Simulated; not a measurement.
Question: Coherent X-ray form factor from a spherical all-electron density. Calculated with a radial shooting solver on a logarithmic mesh with Libxc functionals: Dirac Kohn-Sham, LB94 model potential, spin-unpolarised, spherical densities, finite nucleus; Fermi nuclear charge, rms radius of each element as measured or else 0.836 A^(1/3) + 0.57 fm.

sin(theta)/lambda (1/angstrom),f0 (electrons)
0.05,65.863
0.1,65.457
0.15,64.790
0.2,63.877
0.25,62.740
0.3,61.402
0.4,58.237
0.5,54.617
0.6,50.773
0.8,43.158
1,36.397
1.25,29.593
1.5,24.467
2,17.974

The species is in the configuration that NIST lists as its ground one. Which atom or ion scatters so?

Answer: The neptunium ion Np27+, [Kr] 4d10 4f14 5s2 5p4. Extrapolating in s^2 from the first two rows gives f0(0) = 66.0, near the electron count 66; among species with that count, the fall with angle is slower the higher Z, and the table is that of Z = 93.

The calculation behind this took 0.29 s of wall time on one thread (processor not recorded).
